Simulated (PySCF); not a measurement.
Geometry (Å), atoms numbered from 1 in this order:
```xyz
16

Cu    0.0958   -0.0073   -2.3264
As    0.0613    0.0149   -0.0372
C    -1.2927    1.1100    0.8236
C    -0.2001   -1.6830    0.8699
C     1.6770    0.6581    0.8279
H    -1.2208    1.0302    1.9180
H    -2.2874    0.7784    0.4962
H    -1.1589    2.1576    0.5198
H    -1.1748   -2.1018    0.5827
H     0.5841   -2.3846    0.5544
H    -0.1614   -1.5537    1.9613
H     2.5235    0.0249    0.5276
H     1.8789    1.6866    0.4975
H     1.5701    0.6354    1.9221
S     0.1768    0.0100   -4.4795
H    -1.1056   -0.4096   -4.5914
```

Geometry: PBE0-D3(BJ)/def2-SVP; GIAO shifts from PySCF, gas phase, non-relativistic, averaged over equivalent atoms.

At PBE0/pcSseg-1 (pcSseg-2 on Cu) (239 basis functions, 2.8 min wall time on 1 thread of an AMD EPYC, shared host):
```csv
atoms,δ (ppm)
As2,489.1
C3/C4/C5,13.4
H6/H7/H8/H9/H10/H11/H12/H13/H14,1.09
H16,-1.05
S15,-298.6
```

Chemical shifts δ = σref − σ; ⁷⁵As (σref 1910.42) against AsH3; ¹³C (σref 184.41), ¹H (σref 31.27) against TMS; CS2 for ³³S (σref 495.66), all at this level.

Q: What do these become at B3LYP/pcSseg-1 (pcSseg-2 on Cu)?

A: 
```tsv
atoms	δ at B3LYP/pcSseg-1 (pcSseg-2 on Cu)	change
As2	504.8	+15.7
C3/C4/C5	14.6	+1.2
H6/H7/H8/H9/H10/H11/H12/H13/H14	1.09	+0.00
H16	-1.24	-0.19
S15	-280.3	+18.3
```

References, each an isolated molecule treated in the same way: AsH3 for ⁷⁵As (σref 1863.78); ¹³C (σref 179.24) and ¹H (σref 31.38) vs TMS; ³³S (σref 485.41) vs CS2.

The largest change is at S15 (sulfur bonded to Cu, H). Cost: 239 basis functions, 98 s wall time on 1 thread of an AMD EPYC, shared host.

Relativistic effects, spin–orbit coupling among them, are left out; they matter for As and for the light atoms bonded to it.
